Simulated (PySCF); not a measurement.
**How the method moves the HOMO and LUMO of `C[SiH2]CB(F)F`**

C2H7BF2Si.
Structure used (PBE0-D3(BJ)/def2-SVP), in Å, numbered top down from 1:
```
atom  x, y, z in Å
C1    -1.729    0.490   -0.055
Si2   -0.538   -0.937   -0.316
C3     1.206   -0.442    0.246
B4     1.689    0.781   -0.566
F5     2.402    0.662   -1.674
F6     1.359    2.017   -0.220
H7    -2.738    0.234   -0.412
H8    -1.800    0.747    1.013
H9    -1.390    1.387   -0.594
H10   -0.973   -2.139    0.462
H11   -0.490   -1.312   -1.764
H12    1.133   -0.197    1.318
H13    1.870   -1.309    0.111
```

Basis pcSseg-1 throughout (PySCF), one geometry. One conformer (not necessarily the lowest) at the PBE0-D3(BJ)/def2-SVP geometry, without solvent, vibrations or thermal averaging.

Question: How do the orbital energies, the gap and the dipole change with the method?

Answer: 
```tsv
method	kind	HOMO (eV)	LUMO (eV)	gap (eV)	μ (D)	SCF cycles
BLYP	GGA	-7.70	-0.72	6.98	1.56	13
OPBE	GGA	-7.80	-0.66	7.14	1.54	14
PBE	GGA	-7.82	-0.86	6.97	1.57	13
B97-D	GGA	-7.83	-0.69	7.15	1.59	14
LDA	LDA	-7.90	-1.15	6.75	1.66	14
KT2	GGA	-7.93	-0.91	7.01	1.62	15
BP86	GGA	-7.93	-0.92	7.02	1.58	14
KT3	GGA	-7.95	-0.81	7.14	1.58	14
B97-2	global hybrid	-8.96	0.11	9.07	1.68	12
B3LYP	global hybrid	-8.97	-0.13	8.84	1.67	12
PBE0	global hybrid	-9.21	0.11	9.32	1.69	12
mPW1PW91	global hybrid	-9.25	0.10	9.35	1.70	12
BHandHLYP	global hybrid	-10.45	1.11	11.56	1.78	11
CAM-B3LYP	range-separated hybrid	-10.58	1.21	11.79	1.69	12
wB97X-D	range-separated hybrid	-11.09	1.97	13.06	1.70	12
LC-wPBE	range-separated hybrid	-11.96	2.45	14.41	1.67	12
HF	Hartree–Fock	-12.37	3.60	15.98	1.86	10
```

The HOMO spans 4.67 eV, from BLYP down to HF, and the gap runs from 6.75 eV (LDA) to 15.98 eV (HF). Over the methods BLYP (0 %), OPBE (0 %), PBE (0 %), B97-D (0 %), LDA (0 %), KT2 (0 %), BP86 (0 %), KT3 (0 %), B97-2 (21 %), B3LYP (20 %), PBE0 (25 %), mPW1PW91 (25 %), BHandHLYP (50 %), HF (100 %), a straight line through the gap against the share of exact exchange rises by 0.90 eV for each 10 % (correlation coefficient 0.999). The dipole ranges from 1.54 D (OPBE) to 1.86 D (HF). This basis has no diffuse functions.

Time and hardware: 17 timed runs behind this (inputs of 13 atoms) needed 6.2 to 22 s of wall time each (median 17 s), on one thread of Arm Neoverse V1. Among them: HF/pcSseg-1 NMR shielding, 6.2 s; B97-2/pcSseg-1 NMR shielding, 12 s; LDA/pcSseg-1 NMR shielding, 16 s; PBE/pcSseg-1 NMR shielding, 18 s; BP86/pcSseg-1 NMR shielding, 18 s; LC-wPBE/pcSseg-1 NMR shielding, 22 s. This isn't a like-for-like benchmark. The hosts were shared, so the times are rough.
